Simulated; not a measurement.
Born–Oppenheimer molecular dynamics of BClFH2N (6 atoms, charge 0, multiplicity 1). It goes on from the last frame of an earlier run, with new velocities.

Computed with RKS LDA/def2-SVP.

```yaml
ensemble: NVT, Langevin thermostat
time_step: 0.25 fs
steps_asked: 250
set_temperature: 300 K
friction: 0.001 /fs
seed: 67965
```

First frame:

```xyz
6
Properties=species:S:1:pos:R:3
B -0.087 -0.170 -0.109
F -0.349 -0.245 1.175
Cl 1.402 0.589 -0.653
N -1.029 -0.603 -1.061
H -1.946 -0.890 -0.712
H -0.988 -0.423 -2.048
```

Q: What does the run give?

A: The run went to its last step.

```
steps done                                               : 250
time covered                                             : 62.5 fs
mean temperature over the second half                    : 164 K
spread of the potential energy over the second half      : 6.8 meV per atom
mean potential energy of the second half above the start : 9.3 meV per atom
```

The mean temperature of the second half is 45 % below the set value. A run of 0.062 ps of so small a system gives no equilibrium averages.

Q: What happens to the structure?

A: The same pairs are bonded in the first frame and the last. Pairs count as bonded within 1.25 times the sum of covalent radii (0.12 Å more for H–H). The details hang on the random start.

Q: How do temperature and energy run in time?

A: 
| time (fs) | T (K) | potential energy less start (eV) |
| --- | --- | --- |
| 0 | 250 | 0.000 |
| 5.5 | 182 | 0.067 |
| 11 | 106 | 0.124 |
| 16.5 | 122 | 0.124 |
| 22 | 182 | 0.072 |
| 27.5 | 253 | -0.005 |
| 33 | 256 | -0.013 |
| 38.5 | 222 | 0.025 |
| 44 | 93 | 0.108 |
| 49.5 | 67 | 0.123 |
| 55 | 109 | 0.095 |
| 60.5 | 219 | 0.009 |

The run took 3.4 min on 1 thread of Arm Neoverse V2 (shared host), peak memory 0.11 GiB.
